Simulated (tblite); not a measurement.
Species: C5H9BClN.
Numbering: `[CH3:1][NH:2][BH:3][C@@H:4]1[CH2:5]/[C:6]1=[CH:7]\[Cl:8]` (hydrogens: H9, H10, H11 on C1; H12 on N2; H13 on B3; H14 on C4; H15, H16 on C5; H17 on C7)

Computed with GFN2-xTB (tblite), gas phase: L-BFGS steps from a force-field or distance-geometry start until the largest atomic force falls under 0.01 eV/Å.

Geometry at step 37:
```
atom  x, y, z in Å
C1     -2.6313    0.9255   -0.0929
N2     -1.3135    0.3788   -0.3428
B3     -0.8530   -0.9038   -0.1470
C4      0.6886   -1.2360   -0.2581
C5      1.4379   -0.9782    1.0558
C6      1.6776   -0.1673   -0.1375
C7      2.3447    0.8312   -0.6466
Cl8     3.4628    1.7432    0.3342
H9     -2.5570    1.7208    0.6603
H10    -3.0563    1.3451   -1.0121
H11    -3.3026    0.1449    0.2652
H12    -0.6846    1.0953   -0.6864
H13    -1.6016   -1.7323    0.2088
H14     1.0040   -2.1250   -0.7963
H15     0.8604   -0.5623    1.8716
H16     2.2248   -1.6481    1.3776
H17     2.2923    1.1803   -1.6638
```

**Question.** Give the atomic forces at this geometry.

**Answer.** 
```tsv
atom	Fx (eV/Å)	Fy (eV/Å)	Fz (eV/Å)
C1	0.070	-0.010	-0.061
N2	0.053	0.073	-0.063
B3	-0.119	-0.055	-0.041
C4	-0.051	-0.073	0.197
C5	-0.024	-0.047	-0.011
C6	-0.024	0.063	-0.005
C7	0.035	0.057	0.029
Cl8	0.066	0.070	-0.025
H9	-0.140	-0.108	-0.105
H10	0.045	0.020	0.092
H11	0.120	0.043	0.031
H12	0.041	-0.063	0.091
H13	-0.026	-0.031	-0.023
H14	-0.063	0.067	-0.038
H15	0.117	0.044	-0.020
H16	-0.071	-0.039	-0.020
H17	-0.031	-0.012	-0.029
```

The largest, 0.22 eV/Å, acts on C4; the rms over all components is 0.067 eV/Å. The forces sum to zero within rounding, as they must for an isolated molecule in no field.

**Question.** Give the force on C4 in Eh/bohr and in nN.

**Answer.** 0.216 eV/Å ÷ 51.422 = 0.00420 Eh/bohr, and 0.216 eV/Å × 1.602 = 0.35 nN.

**Question.** How far is this geometry from the end of the optimisation?

**Answer.** 0.081 eV above it, and 0.404 Å rms away after alignment. The bonds farthest from their final lengths, with half the difference of the two atoms' forces along the bond (positive lengthens):

| bond | now (Å) | final (Å) | force along bond (eV/Å) |
| --- | --- | --- | --- |
| C4–C6 | 1.461 | 1.472 | +0.05 |
| B3–C4 | 1.581 | 1.575 | +0.03 |
| C1–N2 | 1.448 | 1.444 | -0.02 |
| C1–H9 | 1.098 | 1.094 | -0.06 |
| C5–C6 | 1.463 | 1.459 | +0.03 |
| C4–C5 | 1.534 | 1.531 | -0.08 |

The angle farthest from its final value is B3–C4–C5, 112.4° against 119.6°.

What follows is the cost of the whole relaxation. Hardware: one thread, Arm Neoverse V1 (aarch64), no GPU, shared host with 32 logical CPUs at a one-minute load of 7.4. Cost: 0.99 s wall.
